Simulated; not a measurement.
Computed with an electronic-structure code on PBE0-D4/def2-TZVP structures; ΔE is electronic, products minus reactants. CCSD(T)/CBS adds triple-zeta CCSD(T) − MP2 to the extrapolated MP2 energy (def2 sets, frozen cores). DFT in def2-TZVPP. B3LYP here is the variant with VWN-RPA as its local correlation; programs differ in this. For Ge outer-core shells are correlated without core-valence functions, which leaves a few kJ/mol of doubt a bond. Scalar relativity is left out up to krypton. Each species was taken in one conformer, which may not be the lowest.

`BCCN` + `[F][GeH3]` → `[BH2][GeH2][F]` + `CCN`  (formal exchange of groups at a B–C bond)

Problem. Is it downhill or uphill in electronic energy at CCSD(T)/CBS, and by how much? (An estimate is asked.)

Solution. The program gave: Uphill: ΔE = +6.7 kJ/mol.

Problem. What do these levels give: PBE-D4, revPBE-D4, B3LYP-D4, BHLYP-D4, CAM-B3LYP-D4, PBE, BLYP, PBE0, r2SCANh, BHLYP, MP2/def2-SVP, HF/CBS(def2)? (An estimate is asked.)

Solution. Computed: PBE-D4 7.8, revPBE-D4 7.8, B3LYP-D4 9.0, BHLYP-D4 10.2, CAM-B3LYP-D4 12.4, PBE 7.0, BLYP 6.0, PBE0 8.5, r2SCANh 10.1, BHLYP 10.1, MP2/def2-SVP 18.6, HF/CBS(def2) 11.5 kJ/mol.

Largest T1 diagnostic among the species: 0.012.

At CCSD(T), def2-SVP lies +8.0 kJ/mol from the extrapolated value and def2-TZVPP +1.5 kJ/mol. Leaving LDA and LC-ωPBE aside and taking each functional with its dispersion term where it has one, the values, not all of them listed here, spread over 5.7 kJ/mol, from BLYP-D4 to ωB97M-V. LDA lies +8.7 kJ/mol from PBE without D4. From BLYP to BHLYP (50 % exact exchange), in def2-TZVPP and without D4, ΔE moves by +4.1 kJ/mol.

Wall-clock times of runs on species here (5 to 12 atoms): revPBE-D4/def2-TZVPP single point (4 runs), 0.9 to 2.4 s each; BHLYP-D4/def2-TZVPP single point (4 runs), 1.1 to 3.1 s each; B97M-V/def2-TZVPP single point (4 runs), 3.3 to 11 s each; PBE0-D4/def2-TZVP vibrational analysis (4 runs), 36 s to 2.6 min each. They ran on 2 threads of Arm Neoverse V1 or Arm Neoverse V2 (where recorded). Some hosts were shared, so the times are rough. The program was a development build.
